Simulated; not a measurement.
Relaxations of different proposals for one formula. C2H6GaN, drawn as [H]/N=[CH]\[GaH][CH3]. Multiplicity 1 throughout.

Start A:

```xyz
10

H      2.5206     1.2444    -0.3416
N      2.5633     0.2767    -0.7127
C      1.5718    -0.4858    -0.4367
Ga     0.0375     0.1600     0.6458
C     -1.8109     0.1969    -0.0285
H      1.5765    -1.5164    -0.8092
H      0.0679    -0.4398     2.1968
H     -2.5084     0.5846     0.7149
H     -2.1100    -0.8423    -0.2663
H     -1.9081     0.8218    -0.9625
```
Charge 0, spin multiplicity 1.

The numbers are results of B3LYP (VWN5)/def2-TZVP, restricted as run, not measurements.

```
                                                           start  first stationary point  final structure  point group; torsions N2-C3-Ga4-C5, C3-Ga4-C5-H8 (°)  ΔE (kcal/mol)
-  -------------------------------------------------------------  ----------------------  ---------------  ----------------------------------------------------  -------------
A   torsions set: N2-C3-Ga4-C5 = 120 deg, C3-Ga4-C5-H8 = 180 deg                 minimum       same bonds                                        Cs; -180, -122            0.0
B  torsions set: N2-C3-Ga4-C5 = -60 deg, C3-Ga4-C5-H8 = -120 deg                 minimum       same bonds                                           Cs; 0, -121            0.3
C  torsions set: N2-C3-Ga4-C5 = 180 deg, C3-Ga4-C5-H8 = -120 deg                 minimum       same bonds                                        Cs; -180, -121            0.0
D                            force-field geometry of the drawing                 minimum       same bonds                                              Cs; 0, 0            0.3
E    torsions set: N2-C3-Ga4-C5 = 60 deg, C3-Ga4-C5-H8 = 180 deg                 minimum       same bonds                                           Cs; 0, -122            0.3
F    torsions set: N2-C3-Ga4-C5 = -120 deg, C3-Ga4-C5-H8 = 0 deg                 minimum       same bonds                                            Cs; 180, 1            0.0
```

ΔE is the electronic energy of the final structure above the lowest one found. Bonds are judged by distance (1.2 times the sum of covalent radii, 1.32 for bridging hydrogen, 1.5 where pieces are held stiffly; atoms across a flat four-ring of two O, N, S or halogen bridges, and doubly bridged s-block atoms, are not joined). An optimiser finds the nearest stationary point, so a lower structure may exist.
The multiplicity was held at 1; other spin states were not compared, and one may lie lower.
